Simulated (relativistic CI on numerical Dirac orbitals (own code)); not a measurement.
## Inner-shell lines of Sg92+

Computed by Dirac-Coulomb-Breit CI, orbitals from a KLI potential per configuration, a model potential for QED, valence Slater integrals scaled by 0.9 (own radial code, finite nucleus).

CI space (outside the closed core 1s2 2s2): 2p⁶3s²3p², 2p⁵3s²3p²3d, 2p⁵3s²3p²4s, 2p⁵3s²3p²4d, 2p⁵3s3p³4s, 2p⁶3s3p³. Levels of other configurations are missing.

The table holds the strongest lines. The upper levels have an inner-shell vacancy. Auger decay, open to those above the ionisation limit, is not computed, and radiative decays to configurations outside the model are missing too. Absolute energies can be off by a few tenths of a per cent, and at this charge the scaling can make term splittings too narrow, so close lines can change order. LS names give the leading component, which can be well under half, for lower levels too. Brackets number the levels in order of energy.

```tsv
λ (Å)	Upper	Lower	A (s⁻¹)	gA (s⁻¹)
0.629633	2p⁵3s²3p²3d ³D°3 [67]	2p⁶3s²3p² ¹D2 [3]	3.02e+15	2.11e+16
0.62941	2p⁵3s²3p²3d ³P°2 [66]	2p⁶3s²3p² ³P1 [2]	5.43e+15	2.71e+16
0.629341	2p⁵3s²3p²3d ³D°3 [104]	2p⁶3s²3p² ³P2 [6]	4.40e+15	3.08e+16
0.629261	2p⁵3s²3p²3d ³D°1 [23]	2p⁶3s²3p² ³P0 [1]	1.19e+16	3.57e+16
0.628718	2p⁵3s²3p²3d ¹F°3 [72]	2p⁶3s²3p² ¹D2 [3]	7.39e+15	5.17e+16
0.628551	2p⁵3s²3p²3d ¹D°2 [74]	2p⁶3s²3p² ¹D2 [3]	9.93e+15	4.97e+16
0.628549	2p⁵3s²3p²3d ³D°1 [71]	2p⁶3s²3p² ³P1 [2]	9.94e+15	2.98e+16
0.628512	2p⁵3s²3p²3d ¹P°1 [75]	2p⁶3s²3p² ¹D2 [3]	1.00e+16	3.01e+16
0.628412	2p⁵3s²3p²3d ³D°3 [110]	2p⁶3s²3p² ³P2 [6]	3.71e+15	2.60e+16
0.628249	2p⁵3s²3p²3d ¹P°1 [115]	2p⁶3s²3p² ¹S0 [7]	1.11e+16	3.32e+16
0.628001	2p⁵3s²3p²3d ³P°2 [112]	2p⁶3s²3p² ³P2 [6]	1.03e+16	5.17e+16
0.627848	2p⁵3s²3p²3d ³P°1 [113]	2p⁶3s²3p² ³P2 [6]	1.05e+16	3.14e+16
0.454492	2p⁵3s²3p²3d ³G°3 [269]	2p⁶3s²3p² ¹D2 [3]	6.33e+15	4.43e+16
0.454472	2p⁵3s²3p²3d ³D°1 [157]	2p⁶3s²3p² ³P0 [1]	8.41e+15	2.52e+16
0.453962	2p⁵3s²3p²3d ³P°1 [271]	2p⁶3s²3p² ¹D2 [3]	7.99e+15	2.40e+16
0.453817	2p⁵3s²3p²3d ³P°1 [351]	2p⁶3s²3p² ³P2 [6]	7.78e+15	2.33e+16
0.4538	2p⁵3s²3p²3d ³D°2 [352]	2p⁶3s²3p² ³P2 [6]	7.04e+15	3.52e+16
0.453724	2p⁵3s²3p²3d ³D°3 [353]	2p⁶3s²3p² ³P2 [6]	8.38e+15	5.87e+16
0.453713	2p⁵3s²3p²3d ³D°1 [355]	2p⁶3s²3p² ¹S0 [7]	7.92e+15	2.38e+16
0.368799	2p⁵3s²3p²4d ³D°3 [455]	2p⁶3s²3p² ³P2 [6]	3.16e+15	2.21e+16
```

The calculation behind this took 1.5 s on one thread (processor not recorded).
